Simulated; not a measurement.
Question: The polonium ion Po7+ is in [Xe] 4f14 5d9. Calculated with a radial shooting solver on a logarithmic mesh with Libxc functionals: scalar-relativistic Kohn-Sham, PBEsol, spin-polarised, spherical densities, finite nucleus; Fermi nuclear charge, rms radius of each element as measured or else 0.836 A^(1/3) + 0.57 fm. Open shells are filled with parallel spins first. One electron is removed from 4f, 5s, 5p, 5d in turn, with full relaxation. Which removal costs least, and what does each cost?

Answer: 5d 128.78 eV; 5p 205.49 eV; 5s 272.81 eV; 4f 282.80 eV. The 5d electron leaves first.

Run times: 5 timed runs behind this needed 0.26 to 0.32 s of wall time each (median 0.27 s), on one thread (processor not recorded).
